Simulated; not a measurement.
C$_{2}$H$_{8}$B$_{2}$, SMILES `C(B)CB` with one electron removed (charge 1, multiplicity 2), frozen-core CCSD(T)/cc-pVTZ // B3LYP-D3(BJ)/def2-TZVP. The run hit its time limit unfinished.

Input:
```yaml
crystal:
  periodic: [false, false, false]
  atoms:
    - { symbol: B, position_ang: [1.5552, 0.743354, -0.305656] }
    - { symbol: C, position_ang: [0.736824, -0.574764, -0.235431] }
    - { symbol: C, position_ang: [-0.594456, -0.548189, 0.524423] }
    - { symbol: B, position_ang: [-1.703056, 0.408099, 0.006145] }
    - { symbol: H, position_ang: [1.195192, 1.742257, 0.244669] }
    - { symbol: H, position_ang: [2.583767, 0.770528, -0.911535] }
    - { symbol: H, position_ang: [1.418401, -1.342037, 0.166115] }
    - { symbol: H, position_ang: [0.583452, -0.910649, -1.271766] }
    - { symbol: H, position_ang: [-1.047096, -1.550636, 0.58729] }
    - { symbol: H, position_ang: [-0.429653, -0.293922, 1.58235] }
    - { symbol: H, position_ang: [-1.550007, 1.087211, -0.966332] }
    - { symbol: H, position_ang: [-2.748566, 0.468749, 0.579729] }
basis:
  gaussian: { orbitals: cc-pVTZ }
correlation:
  method: ccsd_t
total_charge: 1
magnetization:
  spin_polarized: true
  initial_magnetization: 1
```

The last lines of the output:

```
1298 factors; integrals over basis functions are off by at most 1.0e-3 eV
mean field evaluation 1: about -3513.6078 eV, gradient 3.3e1 eV
mean field evaluation 2: about -3513.6055 eV, gradient 3.3e1 eV
mean field evaluation 4: about -3519.4841 eV, gradient 3.2e0 eV
mean field evaluation 8: about -3519.8725 eV, gradient 1.0e0 eV
mean field evaluation 16: about -3520.3486 eV, gradient 2.0e0 eV
mean field evaluation 32: about -3519.9883 eV, gradient 8.8e-1 eV
mean field evaluation 64: about -3520.0862 eV, gradient 8.2e-1 eV
mean field evaluation 96: about -3519.9418 eV, gradient 3.2e0 eV
mean field evaluation 128: about -3520.4290 eV, gradient 3.1e-3 eV
mean field evaluation 160: about -3519.6660 eV, gradient 1.9e-1 eV
mean field evaluation 192: about -3519.6659 eV, gradient 8.3e-2 eV
mean field evaluation 224: about -3519.6639 eV, gradient 4.0e-2 eV
mean field evaluation 256: about -3519.6641 eV, gradient 3.4e-2 eV
mean field evaluation 288: about -3519.3638 eV, gradient 1.1e0 eV
mean field -3520.42917541 eV, -129.3733859636 hartree, gradient 2.7e-6 eV, S^2 0.761421; 10 other end points of the search recorded, 0 dependent functions left out
determinant -3520.42917541 eV, -129.3733859636 hartree, with singles and doubles -3536.49691892 eV, -129.9638646466 hartree
determinant -3520.42896216 eV, -129.3733781270 hartree, with singles and doubles -3536.49634097 eV, -129.9638434074 hartree
determinant -3520.21096319 eV, -129.3653668124 hartree, with singles and doubles -3536.59988687 eV, -129.9676486489 hartree
determinant -3520.03204314 eV, -129.3587916220 hartree, with singles and doubles -3536.26522057 eV, -129.9553498894 hartree
determinant -3520.42917541 eV, -129.3733859636 hartree, with singles and doubles -3536.27441241 eV, -129.9556876833 hartree
determinant -3520.42896216 eV, -129.3733781270 hartree, with singles and doubles -3536.27422155 eV, -129.9556806694 hartree
determinant -3520.21096319 eV, -129.3653668124 hartree, with singles and doubles -3536.28293546 eV, -129.9560008994 hartree
determinant -3520.03204314 eV, -129.3587916220 hartree, with singles and doubles -3535.98366333 eV, -129.9450028515 hartree
```
